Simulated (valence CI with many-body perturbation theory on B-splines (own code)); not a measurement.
**Which ion has this spectrum?**

A relativistic CI+MBPT calculation for an atom or ion with 40 electrons gives these levels (cm⁻¹):

```csv
J,Parity,E,g
0,even,0,
1,even,676182,1.49
4,even,737064,1.05
2,even,754907,1.17
3,even,768536,1.09
2,even,1391734,1.35
0,even,1395210,
4,even,1412442,1.13
3,even,1419510,1.19
5,even,1438693,1.08
6,even,1455933,1.06
1,even,1464076,1.02
3,even,1474425,1.04
4,even,1482901,1.03
```

The energies are calculated, and their last digits are not significant.

Q: Which is it?
A. No62+
B. Md61+
C. Fm60+
D. Es59+

A: C. Fm60+, ground level (4d3/2^4) J=0.

Time and hardware: the calculation behind this took 1.9 min (wall time) on one thread of Arm Neoverse V1. The host was shared with other jobs.
